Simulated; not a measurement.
Reactions of C2H9OPSi (`CCO[SiH2]P`).

Calculated with an electronic-structure code (gas phase, PBE0-D4/def2-TZVP geometries, no zero-point term in ΔE). CBS: MP2 limit from def2 TZ/QZ plus the TZ coupled-cluster correction, frozen cores. This one scheme is used for every species. Functionals use def2-TZVPP. For Ga, Se outer-core shells are correlated without core-valence functions, which leaves a few kJ/mol of doubt a bond. Scalar relativity is left out up to krypton. Each species was taken in one conformer, which may not be the lowest.

| reaction | CCSD(T)/CBS(def2) (kJ/mol) |
| --- | --- |
| `CCO[SiH2]P` + `[OH][Ga]([OH])[OH]` → `C[O][Ga]([OH])[OH]` + `CO[SiH2]P` | 77 |
| `CCO[SiH2]P` + `FC(F)(F)Cl` → `P[SiH2]Cl` + `CCOC(F)(F)F` | ? |
| `CCO[SiH2]P` + `C[SiH](O)[SiH3]` → `CCO[SiH2]C` + `O[SiH]([SiH3])P` | -6 |
| `CCO[SiH2]P` + `F[SiH2]Cl` → `CCO[SiH2]Cl` + `F[SiH2]P` | -5 |
| `CCO[SiH2]P` + PH₃ → `PP` + `CCO[SiH3]` | 22 |
| `CCO[SiH2]P` + `C[B](F)[AlH2]` → `[AlH2][SiH2]P` + `CCOB(C)F` | -112 |
| `CCO[SiH2]P` + `C[SiH](F)[SeH]` → `P[SiH2][SeH]` + `CCO[SiH](C)F` | -21 |
| `CCO[SiH2]P` + `C=[CH][AlH][OH]` → `[OH][AlH][SiH2]P` + `C=COCC` | ? |
| `CCO[SiH2]P` + `O[SiH2]F` → `F[SiH2]OP` + `CCO[SiH3]` | ? |

**Question.** Fill in the missing values. (Best estimate.)

**Answer.** Computed: `CCO[SiH2]P` + `FC(F)(F)Cl` → `P[SiH2]Cl` + `CCOC(F)(F)F`: -70.1 kJ/mol; `CCO[SiH2]P` + `C=[CH][AlH][OH]` → `[OH][AlH][SiH2]P` + `C=COCC`: +130.5 kJ/mol; `CCO[SiH2]P` + `O[SiH2]F` → `F[SiH2]OP` + `CCO[SiH3]`: +38.7 kJ/mol.

Largest T1 diagnostic: 0.014, for `[OH][AlH][SiH2]P`.

Wall-clock times of runs on species here (4 to 15 atoms): PBE0-D4/def2-TZVPP single point (27 runs), 0.65 to 12 s each on 2 to 4 threads, plus one NVIDIA H100 GPU for 4 of the runs; PBE0-D4/def2-TZVP vibrational analysis (20 runs), 8.5 s to 6.6 min each on 2 to 4 threads, plus one NVIDIA H100 GPU for one of the runs. They ran on various AMD EPYC, Arm Neoverse and Intel Xeon processors (where recorded). Some hosts and some GPUs were shared with other jobs. The program was a development build.
